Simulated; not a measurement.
mer-MoCl3(py)3 (C15H15Cl3MoN3), relaxed as a quartet with UKS PBE-D4/def2-SVP, starting from the GFN2-xTB geometry. Force threshold 0.03 eV/Å.

In the def2 sets Mo takes a core potential; there is no spin–orbit coupling. Single mean-field runs in def2-SVP are fitted with def2-universal-jkfit.

Start:

Cartesian coordinates in Å:
```
C 1.1550 0.4516 -1.7036
C 1.7186 1.4007 -2.5272
C 1.5486 2.7500 -2.2379
C 0.8047 3.0715 -1.1081
C 0.2731 2.0641 -0.3339
C 2.5704 -1.2717 0.6318
C 3.7454 -1.9907 0.5698
C 3.6978 -3.3551 0.3150
C 2.4473 -3.9319 0.1356
C 1.3184 -3.1435 0.2133
C -2.7587 0.9302 -0.3627
C -3.9423 1.6351 -0.3033
C -4.5699 1.8128 0.9229
C -3.9605 1.2612 2.0422
C -2.7768 0.5680 1.8987
Cl 0.4992 0.4653 2.5076
Cl -1.2260 -1.7675 -1.4386
Cl -1.3622 -2.3928 1.9547
Mo -0.4058 -0.7202 0.5925
N 0.4287 0.7503 -0.6049
N 1.3535 -1.8206 0.4564
N -2.1608 0.3901 0.7159
H 1.2537 -0.6025 -1.9336
H 2.2817 1.0861 -3.3917
H 1.9763 3.5160 -2.8641
H 0.6424 4.0998 -0.8258
H -0.2825 2.2992 0.5661
H 2.5882 -0.2089 0.8489
H 4.6862 -1.4867 0.7253
H 4.5988 -3.9453 0.2635
H 2.3456 -4.9875 -0.0602
H 0.3346 -3.5768 0.0756
H -2.2650 0.7666 -1.3150
H -4.3701 2.0344 -1.2095
H -5.4985 2.3554 1.0016
H -4.4010 1.3630 3.0213
H -2.2882 0.1304 2.7615
```

```json
{"step": "1", "energy (eV)": "-59634.3068", "largest force component (eV/Å)": "1.030", "SCF passes": "41"}
{"step": "2", "energy (eV)": "-59634.7254", "largest force component (eV/Å)": "0.459", "SCF passes": "30"}
{"step": "3", "energy (eV)": "-59634.7609", "largest force component (eV/Å)": "0.196", "SCF passes": "25"}
{"step": "4", "energy (eV)": "-59634.7668", "largest force component (eV/Å)": "0.113", "SCF passes": "25"}
{"step": "5", "energy (eV)": "-59634.7693", "largest force component (eV/Å)": "0.061", "SCF passes": "23"}
{"step": "6", "energy (eV)": "-59634.7708", "largest force component (eV/Å)": "0.026", "SCF passes": "23"}
{"step": "7", "energy (eV)": "-59634.7715", "largest force component (eV/Å)": "0.025", "SCF passes": "23"}
```

Force components are those of the run's own axes.

End:

```xyz
37

C     1.043    0.465   -1.817
C     1.622    1.429   -2.645
C     1.572    2.780   -2.266
C     0.943    3.109   -1.055
C     0.401    2.091   -0.267
C     2.621   -1.314    0.766
C     3.827   -2.014    0.675
C     3.803   -3.368    0.310
C     2.564   -3.972    0.051
C     1.397   -3.210    0.154
C    -2.882    0.852   -0.391
C    -4.056    1.608   -0.347
C    -4.641    1.887    0.898
C    -4.023    1.391    2.055
C    -2.846    0.648    1.938
Cl    0.421    0.461    2.530
Cl   -1.197   -1.836   -1.409
Cl   -1.394   -2.463    2.010
Mo   -0.441   -0.780    0.636
N     0.442    0.782   -0.638
N     1.424   -1.897    0.503
N    -2.279    0.384    0.731
H     1.012   -0.600   -2.092
H     2.100    1.115   -3.584
H     2.013    3.561   -2.903
H     0.877    4.150   -0.708
H    -0.057    2.291    0.713
H     2.576   -0.262    1.089
H     4.770   -1.496    0.900
H     4.737   -3.946    0.234
H     2.490   -5.033   -0.229
H     0.400   -3.630   -0.043
H    -2.403    0.567   -1.341
H    -4.506    1.963   -1.285
H    -5.568    2.476    0.964
H    -4.446    1.573    3.054
H    -2.317    0.240    2.811
```

By distances, no bond broke or formed. The bond that changes most is Mo19–N20, from 2.07 to 2.20 Å (atoms count from 1).

The force fell under the threshold at step 6, but the optimiser went on. No frequencies were taken in this run, so the end may be a saddle point.

Run time 23 s (4 threads of AMD EPYC 7R13 on a shared host and a share (37 GiB) of an NVIDIA H100 80GB HBM3), peak host memory 0.93 GiB.
